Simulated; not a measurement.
**Which is lower?**

The two ends of one reaction step of C₂H₇AlOS, closed shell (PBE0-D4/def2-TZVP).

A:

| atom | x (Å) | y (Å) | z (Å) |
| --- | --- | --- | --- |
| Al1 | -1.3312 | 0.0662 | 0.4050 |
| O2 | -0.0125 | 0.8309 | -0.7996 |
| C3 | 1.4170 | 0.9059 | -0.7594 |
| S4 | -2.6061 | 1.6612 | 0.4845 |
| H5 | -0.4622 | 1.7062 | -0.8245 |
| C6 | -0.6802 | -1.7044 | 0.8664 |
| H7 | 1.7464 | 1.5211 | 0.0798 |
| H8 | 1.7858 | -0.1106 | -0.6398 |
| H9 | 1.7843 | 1.3192 | -1.6983 |
| H10 | -1.4074 | -2.2411 | 1.4793 |
| H11 | -0.4874 | -2.3039 | -0.0283 |
| H12 | 0.2534 | -1.6507 | 1.4350 |

B:

Al1  (-0.873, 0.163, 0.189)
O2  (0.380, 1.059, -0.501)
C3  (1.723, 0.804, -0.788)
S4  (-2.781, 1.210, 0.344)
H5  (-2.274, 2.323, -0.215)
C6  (-0.657, -1.665, 0.805)
H7  (2.365, 1.513, -0.255)
H8  (2.032, -0.211, -0.504)
H9  (1.909, 0.924, -1.861)
H10  (-1.580, -2.055, 1.241)
H11  (-0.371, -2.327, -0.018)
H12  (0.129, -1.737, 1.562)
(Å)

Computed with an electronic-structure code (basis: def2-TZVPP); correlated methods freeze the cores. B3LYP uses VWN-RPA correlation.

(1) Which structure is lower at CCSD(T), and by how much? (To be estimated.)

T1 diagnostic: at most 0.013.

Results:

(1) The calculation gives: B, by 122.8 kJ/mol (electronic energy, against the other). By their contacts, A is C₂H₇AlOS ([CH3][OH][Al]([CH3])[S]) and B is C₂H₇AlOS ([CH3][O][Al]([CH3])[SH]).

All methods give the same order:

```csv
method,E(B) − E(A) (kJ/mol)
SPW92,-103.5
PBE-D4,-110.1
BLYP-D4,-117.7
r2SCAN-D4,-118.0
B97M-V,-119.3
PBE0-D4,-115.8
B3LYP-D4,-122.0
r2SCAN0-D4,-120.3
BHLYP-D4,-128.0
CAM-B3LYP-D4,-127.5
wB97X-V,-127.7
wB97M-V,-120.2
B2PLYP,-122.5
PBE-QIDH,-120.5
RPA on PBE,-126.0
HF,-135.9
MP2,-121.3
CCSD,-127.8
CCSD(T),-122.8
```

Labels in which every atom is bracketed show which atoms are joined, not bond orders.

For scale, one of the runs: CCSD(T)/def2-TZVPP, 275 basis functions, launched by `dft run in.yaml --threads 8 --pin off --events-out ev --progress --plain --max-ram 19148MiB`. The run took 60 s on 8 CPU threads of a Oxide Virtual Turin-like (shared host), with 7.2 GiB of host memory at its peak.
